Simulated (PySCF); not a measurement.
# A survey of $^{33}$S NMR shifts

All values are calculated (PySCF 2.14.0 with density-fitted response routines): GFN2-xTB structure, GIAO PBE0/pcSseg-1 shieldings. Single conformer, equivalent nuclei averaged, no solvent model, no relativistic terms.

Shieldings were converted by a linear fit to measured shifts: $^{33}$S: δ = 158.28 − 0.937σ (rms 33.3 ppm, 20 shifts vs sulfate, solution or neat liquid). Occasional misses reach two or three times the rms, and more in compound classes unlike the fitted ones.

(1) Give the $^{33}$S shifts of `CS[Si@@H]1NCC[Si@H]1N`, `F[C@H](C[SiH3])[SiH2]S`, `F[SiH2]CCS[SiH3]`.

(2) Match the shifts 387, -18, -440, -561, -645 ppm to `CC[Si@@H](F)S[SiH3]`, `C[Si@@H](F)SC[SiH3]`, `C#Cc1coccc1=S`, `C[C@H](F)[SiH2]S[SiH3]`, `O=S(=O)(F)C(F)(F)C(F)(F)F`.

Results:

(1) 
```tsv
compound	environment	δ (ppm)
CS[Si@@H]1NCC[Si@H]1N	sulfur bonded to C, Si	-444
F[C@H](C[SiH3])[SiH2]S	sulfur bonded to Si, H	-580
F[SiH2]CCS[SiH3]	sulfur bonded to C, Si	-445
```

(2) 387: C#Cc1coccc1=S (sulfur bonded to C); -18: O=S(=O)(F)C(F)(F)C(F)(F)F (sulfonyl sulfur); -440: C[Si@@H](F)SC[SiH3] (sulfur bonded to C, Si); -561: CC[Si@@H](F)S[SiH3] (sulfur bonded to 2 Si); -645: C[C@H](F)[SiH2]S[SiH3] (sulfur bonded to 2 Si).

Timing: 8 timed runs behind this (PBE0/pcSseg-1 NMR shielding; inputs of 11 to 20 atoms) took 20 s to 1.8 min of wall time each (median 34 s), on one thread of various Arm Neoverse and Intel Xeon processors. The hosts were shared, so the times are rough.
